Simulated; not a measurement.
Born–Oppenheimer molecular dynamics of CHGaO₂ (5 atoms, charge 0, multiplicity 1). It starts from a relaxed structure.

Theory: RKS B3LYP/def2-SVP.

- ensemble: NVT, Langevin thermostat
- time step: 1 fs
- steps asked: 150
- set temperature: 100 K
- friction: 0.05 /fs
- temperature schedule: 37 steps to 100 K, then 113 steps to 10 K
- seed: 147520

Frames 1 fs apart, positions in Å, forces in eV/Å.

Velocities at 120 fs (Å/ps):

```
O -0.44 -0.05 -1.86
C 0.00 0.68 -3.34
O 0.47 -0.16 -2.72
Ga -0.45 0.18 -0.31
H -4.19 9.26 2.69
```

```xyz
5
Properties=species:S:1:pos:R:3:forces:R:3 time_fs=120 energy_less_start_eV=0.012 T=36
O 1.529 -1.518 1.322 0.00 -0.10 0.17
C 0.682 -1.033 0.697 0.30 0.00 -0.09
O -0.141 -0.534 0.044 -0.29 0.08 -0.06
Ga -0.765 2.038 -0.975 -0.27 -0.10 -0.11
H -2.226 1.295 -1.504 0.25 0.13 0.09
5
Properties=species:S:1:pos:R:3:forces:R:3 time_fs=121 energy_less_start_eV=0.011 T=36
O 1.529 -1.518 1.320 -0.07 -0.05 0.10
C 0.682 -1.032 0.694 0.44 -0.10 0.04
O -0.140 -0.534 0.041 -0.35 0.12 -0.12
Ga -0.765 2.038 -0.975 -0.24 -0.08 -0.10
H -2.229 1.304 -1.502 0.23 0.11 0.08
5
Properties=species:S:1:pos:R:3:forces:R:3 time_fs=122 energy_less_start_eV=0.010 T=42
O 1.529 -1.519 1.319 -0.17 0.01 0.02
C 0.683 -1.031 0.691 0.56 -0.19 0.14
O -0.140 -0.534 0.038 -0.38 0.14 -0.15
Ga -0.766 2.038 -0.975 -0.20 -0.05 -0.08
H -2.228 1.315 -1.499 0.19 0.09 0.07
5
Properties=species:S:1:pos:R:3:forces:R:3 time_fs=123 energy_less_start_eV=0.008 T=34
O 1.529 -1.520 1.317 -0.22 0.06 -0.02
C 0.684 -1.029 0.688 0.59 -0.23 0.17
O -0.139 -0.534 0.035 -0.36 0.14 -0.13
Ga -0.766 2.039 -0.975 -0.13 -0.02 -0.06
H -2.223 1.326 -1.496 0.12 0.05 0.04
5
Properties=species:S:1:pos:R:3:forces:R:3 time_fs=124 energy_less_start_eV=0.006 T=42
O 1.529 -1.520 1.316 -0.22 0.07 -0.03
C 0.685 -1.028 0.686 0.49 -0.20 0.12
O -0.139 -0.533 0.032 -0.27 0.10 -0.07
Ga -0.767 2.039 -0.974 -0.05 0.03 -0.03
H -2.217 1.335 -1.493 0.04 0.01 0.02
5
Properties=species:S:1:pos:R:3:forces:R:3 time_fs=125 energy_less_start_eV=0.006 T=41
O 1.528 -1.521 1.315 -0.18 0.06 -0.01
C 0.688 -1.028 0.684 0.34 -0.13 0.02
O -0.139 -0.533 0.029 -0.15 0.03 0.01
Ga -0.767 2.040 -0.974 0.03 0.07 0.00
H -2.210 1.345 -1.490 -0.04 -0.03 -0.01
5
Properties=species:S:1:pos:R:3:forces:R:3 time_fs=126 energy_less_start_eV=0.006 T=42
O 1.528 -1.522 1.313 -0.10 0.03 0.03
C 0.690 -1.028 0.681 0.14 -0.04 -0.10
O -0.138 -0.533 0.026 -0.04 -0.02 0.08
Ga -0.768 2.041 -0.973 0.12 0.11 0.03
H -2.204 1.355 -1.488 -0.12 -0.07 -0.04
5
Properties=species:S:1:pos:R:3:forces:R:3 time_fs=127 energy_less_start_eV=0.008 T=40
O 1.527 -1.524 1.312 0.02 -0.02 0.10
C 0.693 -1.028 0.679 -0.11 0.07 -0.25
O -0.138 -0.533 0.024 0.09 -0.09 0.17
Ga -0.768 2.041 -0.972 0.18 0.14 0.05
H -2.200 1.362 -1.486 -0.18 -0.11 -0.06
5
Properties=species:S:1:pos:R:3:forces:R:3 time_fs=128 energy_less_start_eV=0.009 T=38
O 1.526 -1.526 1.311 0.08 -0.04 0.12
C 0.695 -1.028 0.676 -0.27 0.13 -0.33
O -0.138 -0.533 0.022 0.19 -0.12 0.22
Ga -0.769 2.042 -0.971 0.22 0.16 0.06
H -2.196 1.366 -1.486 -0.22 -0.12 -0.08
5
Properties=species:S:1:pos:R:3:forces:R:3 time_fs=129 energy_less_start_eV=0.009 T=32
O 1.525 -1.528 1.310 0.09 -0.02 0.10
C 0.697 -1.027 0.673 -0.32 0.11 -0.32
O -0.138 -0.534 0.020 0.23 -0.12 0.23
Ga -0.770 2.042 -0.971 0.23 0.16 0.07
H -2.195 1.367 -1.487 -0.23 -0.13 -0.08
5
Properties=species:S:1:pos:R:3:forces:R:3 time_fs=130 energy_less_start_eV=0.008 T=27
O 1.524 -1.530 1.310 0.05 0.03 0.04
C 0.699 -1.027 0.670 -0.30 0.06 -0.25
O -0.138 -0.535 0.018 0.25 -0.11 0.22
Ga -0.770 2.043 -0.970 0.20 0.15 0.06
H -2.198 1.365 -1.487 -0.20 -0.12 -0.07
5
Properties=species:S:1:pos:R:3:forces:R:3 time_fs=131 energy_less_start_eV=0.007 T=27
O 1.523 -1.532 1.311 -0.03 0.09 -0.04
C 0.701 -1.027 0.667 -0.26 0.00 -0.16
O -0.138 -0.535 0.017 0.29 -0.12 0.21
Ga -0.770 2.043 -0.969 0.15 0.13 0.04
H -2.202 1.361 -1.488 -0.15 -0.09 -0.05
```

Of the whole run (150 fs, mean temperature of the second half 50 K): The schedule's set-point averaged 40 K over the second half and the system 50 K, so it lags behind the ramp. A run of 0.15 ps of so small a system gives no equilibrium averages.

Time of the run: 7.1 min on 1 thread of Arm Neoverse N1, on a shared host, peak memory 0.16 GiB.
